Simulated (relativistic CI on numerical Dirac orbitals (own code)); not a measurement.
Calculated levels, Fm⁷¹⁺

Computed by Dirac-Coulomb-Breit CI, orbitals from a KLI potential per configuration, QED by a radiative potential, unscaled Slater integrals (own radial code, finite nucleus).

Configuration list (outside the closed core [Ar]): 3d10 4s, 3d10 4p, 3d10 4d, 3d10 4f, 3d10 5s, 3d10 5p, 3d10 5d, 3d10 5f, 3d10 5g, 3d9 4s2, 3d10 6s, 3d10 6p, 3d10 6d, 3d9 4s 4p, 3d10 6f, 3d10 7s, 3d9 4s 4d, 3d9 4s 4f, 3d10 8s, 3d9 4s 5s, 3d9 4s 5p, 3d9 4s 5d, 3d9 4s 5f. Double excitations out of closed p, d and f shells are left out; levels of such configurations are missing from the list, as are those of other unlisted configurations, and high levels can miss mixing partners.

The lowest level is 3d10 4s 2S_1/2, with 100 % of that term; Hund's rules for 3d10 4s give 2S with J = 1/2, in agreement.

```
No.  Configuration  Term     J   E (eV)    %  Next component (%)  Landé g  Lifetime (s)
  1        3d10 4s    2S   1/2     0.00  100                        1.986              
  2        3d10 4p   2P°   1/2   171.20  100                        0.649      9.41e-12
  3        3d10 4p   2P°   3/2   681.69  100                        1.322      1.39e-13
  4        3d10 4d    2D   3/2   922.69  100                        0.788      1.07e-13
  5        3d10 4d    2D   5/2  1023.27  100                        1.190      8.59e-13
  6        3d10 4f   2F°   5/2  1272.19  100                        0.847      1.14e-12
  7        3d10 4f   2F°   7/2  1303.38  100                        1.133      2.11e-12
  8        3d10 5s    2S   1/2  2329.80  100                        1.992      1.67e-14
  9        3d10 5p   2P°   1/2  2413.91  100                        0.656      1.80e-14
 10        3d10 5p   2P°   3/2  2657.55  100                        1.327      4.50e-14
 11        3d10 5d    2D   3/2  2774.26  100                        0.792      3.55e-14
 12        3d10 5d    2D   5/2  2823.85  100                        1.194      2.55e-14
 13        3d10 5f   2F°   5/2  2935.72  100                        0.851      1.40e-14
 14        3d10 5f   2F°   7/2  2953.01  100                        1.137      1.39e-14
 15        3d10 5g    2G   7/2  3014.89  100                        0.883      7.85e-15
 16        3d10 5g    2G   9/2  3022.75  100                        1.106      7.98e-15
 17        3d9 4s2    2D   5/2  3197.55  100                        1.178      2.10e-11
 18      3d9 4s 4p   4D°   5/2  3345.43   29              28 4P°    1.247      6.41e-11
 19      3d9 4s 4p   2F°   7/2  3358.31   42              35 4F°    1.222      1.87e-11
 20      3d9 4s 4p   2F°   5/2  3359.55   38              27 2D°    1.130      1.11e-11
 21      3d9 4s 4p   2P°   3/2  3360.73   38              31 2D°    1.123      8.18e-12
 22        3d9 4s2    2D   3/2  3476.36  100                        0.775      1.79e-11
 23        3d10 6s    2S   1/2  3501.45  100                        1.996      1.91e-14
 24        3d10 6p   2P°   1/2  3548.46  100                        0.659      2.00e-14
 25      3d9 4s 4p   4F°   3/2  3624.66   63              17 2D°    0.620      1.39e-13
 26      3d9 4s 4p   2F°   5/2  3637.41   40              35 4F°    0.996      1.01e-11
 27      3d9 4s 4p   2P°   3/2  3640.73   29              26 2D°    1.080      2.72e-14
 28      3d9 4s 4p   4D°   1/2  3641.94   52              41 2P°    0.411      2.29e-14
 29        3d10 6p   2P°   3/2  3683.58  100                        1.329      4.51e-14
 30        3d10 6d    2D   3/2  3748.77  100                        0.795      3.49e-14
 31        3d10 6d    2D   5/2  3776.89  100                        1.196      2.61e-14
 32        3d10 6f   2F°   5/2  3837.88  100                        0.853      1.63e-14
 33        3d10 6f   2F°   7/2  3848.12  100                        1.139      1.65e-14
 34      3d9 4s 4p   4F°   9/2  3857.01  100                        1.316      1.43e-09
 35      3d9 4s 4p   2D°   5/2  3863.53   42              32 4P°    1.307      5.49e-12
 36      3d9 4s 4p   2D°   3/2  3864.01   35              34 2P°    1.222      4.57e-14
 37      3d9 4s 4p   4D°   7/2  3864.72   58              31 2F°    1.301      1.77e-11
 38      3d9 4s 4p   2P°   1/2  3865.65   81              11 4P°    0.783      1.97e-14
 39      3d9 4s 4p   2F°   7/2  3887.78   73              14 4F°    1.174      9.43e-14
 40      3d9 4s 4p   2P°   3/2  3889.22   68              20 2D°    1.196      2.50e-14
 41      3d9 4s 4p   2D°   5/2  3892.64   65              19 2F°    1.150      9.37e-14
 42      3d9 4s 4d    4P   3/2  4103.27   46               34 4S    1.678      1.06e-13
 43      3d9 4s 4d    2G   7/2  4108.95   49               33 4G    0.962      1.04e-13
 44      3d9 4s 4d    4D   5/2  4111.27   41               23 4F    1.253      1.03e-13
 45      3d9 4s 4d    2P   1/2  4112.22   35               32 2S    1.330      1.08e-13
 46      3d9 4s 4d    2G   9/2  4112.68   47               42 4G    1.142      1.08e-13
 47      3d9 4s 4d    2D   3/2  4117.66   40               25 2P    0.990      1.05e-13
 48      3d9 4s 4d    4F   7/2  4118.99   31               31 2F    1.168      1.06e-13
 49      3d9 4s 4d    2F   5/2  4120.16   46               23 2D    1.012      1.05e-13
 50      3d9 4s 4p   4P°   1/2  4134.70   82              13 4D°    2.230      5.50e-13
 51      3d9 4s 4p   4D°   3/2  4139.94   42              39 4P°    1.344      2.16e-13
 52      3d9 4s 4p   2F°   7/2  4140.12   54              39 4F°    1.182      2.18e-11
 53      3d9 4s 4p   4D°   5/2  4142.95   40              24 4F°    1.207      9.95e-12
 54      3d9 4s 4p   2P°   1/2  4165.24   73              26 4D°    0.476      6.30e-14
 55      3d9 4s 4p   2F°   5/2  4167.44   68              16 2D°    0.937      9.47e-14
 56      3d9 4s 4p   2D°   3/2  4170.71   64              14 2P°    0.861      8.57e-14
 57        3d10 7s    2S   1/2  4173.37  100                        1.998      2.81e-14
 58      3d9 4s 4d    4G  11/2  4205.02  100                        1.257      8.26e-13
 59      3d9 4s 4d    2P   3/2  4207.64   54               23 4S    1.394      8.08e-13
 60      3d9 4s 4d    2P   1/2  4211.36   55               30 2S    0.953      8.85e-13
 61      3d9 4s 4d    4D   7/2  4213.48   57               38 2F    1.282      7.97e-13
 62      3d9 4s 4d    4F   9/2  4214.36   66               30 2G    1.244      7.87e-13
 63      3d9 4s 4d    2D   5/2  4215.66   47               34 4P    1.278      6.67e-13
 64      3d9 4s 4d    2G   9/2  4220.19   69               18 4G    1.136      8.70e-13
 65      3d9 4s 4d    2P   3/2  4224.81   43               43 2D    1.053      7.10e-13
 66      3d9 4s 4d    2D   5/2  4225.31   55               27 2F    1.123      8.13e-13
 67      3d9 4s 4d    2F   7/2  4227.99   65               17 2G    1.104      8.37e-13
 68      3d9 4s 4d    4P   1/2  4260.95   44               32 2S    1.951      4.83e-13
 69      3d9 4s 4d    4G   5/2  4385.14   82               16 2F    0.609      1.04e-13
 70      3d9 4s 4d    4D   1/2  4387.91   57               36 2P    0.360      1.07e-13
```

Energies count from the lowest computed level; ° marks odd parity; lifetimes are radiative, by E1, M1, E2, M2, E3 decay to levels of this space only.

The mean weight of the leading LS term, summed over parents, in these 70 levels is 72 %, and that of the leading jj configuration (from the same eigenvectors) 100 %, so jj coupling describes them better and the LS labels are nominal.

At this charge energies of transitions that change n are usually good to better than 1 %, and those within a shell (Δn = 0) to a few per cent.

LS names give the leading component of a level, which can be under half, so a name can repeat, a term be missing and a line seem to break the LS rules.

Time and hardware: the run behind this took 1.1 s (wall time) on one thread of Intel Xeon 6975P-C (Granite Rapids). The host was shared with other jobs, which can slow a run.
